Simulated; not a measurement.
The numbers below are computed, except where a source is named.
Pa V, configuration [Xe] 4f14 5d10 5f1 6s1.75 6p6 7p0.25 (fractional occupations, a model configuration). Level of theory: scalar-relativistic Kohn-Sham, PW91, spin-polarised, spherical densities, finite nucleus; open shells are filled with parallel spins first (spin-orbit coupling, left out, can overturn this in heavy ions); Fermi nuclear charge, rms radius 5.6995 fm (a radial shooting solver on a logarithmic mesh with Libxc functionals).

Normalised radial functions P(r) = r R(r), r in bohr:

r,5d down,6p up,7p down
0.0005507,0.0000,0.0008,0.0004
0.0007523,0.0000,0.0014,0.0007
0.001036,0.0000,0.0023,0.0012
0.001415,0.0001,0.0038,0.0019
0.001949,0.0001,0.0063,0.0032
0.002663,0.0003,0.0103,0.0052
0.003667,0.0008,0.0169,0.0085
0.00501,0.0017,0.0272,0.0137
0.006899,0.0039,0.0434,0.0218
0.009426,0.0087,0.0664,0.0334
0.01298,0.0195,0.0980,0.0492
0.01773,0.0411,0.1338,0.0672
0.02442,0.0842,0.1645,0.0826
0.03336,0.1583,0.1666,0.0836
0.04558,0.2703,0.1116,0.0560
0.06277,0.4039,-0.0194,-0.0099
0.08575,0.4771,-0.1754,-0.0882
0.1181,0.3581,-0.2303,-0.1154
0.1613,-0.0286,-0.0582,-0.0284
0.2222,-0.5262,0.2462,0.1243
0.3035,-0.6555,0.3019,0.1496
0.418,-0.1053,-0.0842,-0.0479
0.571,0.7594,-0.4753,-0.2373
0.7864,1.2272,-0.2779,-0.1116
1.074,0.9884,0.4060,0.2397
1.479,0.4655,0.8888,0.3689
2.021,0.1302,0.7696,0.0193
2.761,0.0188,0.3631,-0.4943
3.803,0.0011,0.0863,-0.6418
5.195,0.0000,0.0094,-0.3308
7.154,0.0000,0.0003,-0.0753
9.774,0.0000,0.0000,-0.0068

5d down: eigenvalue -132.39 eV, 2 radial nodes at r = 0.158, 0.435 bohr, <r> = 0.901 bohr, 90 % of the charge inside 1.31 bohr. 6p up: eigenvalue -58.403 eV, 4 radial nodes at r = 0.0604, 0.172, 0.396, 0.902 bohr, <r> = 1.75 bohr, 90 % of the charge inside 2.49 bohr. 7p down (empty): eigenvalue -23.424 eV, 5 radial nodes at r = 0.0603, 0.171, 0.394, 0.873, 2.04 bohr, <r> = 3.61 bohr, 90 % of the charge inside 5.00 bohr.

Run time: the calculation behind this took 0.32 s of wall time on one thread (processor not recorded).
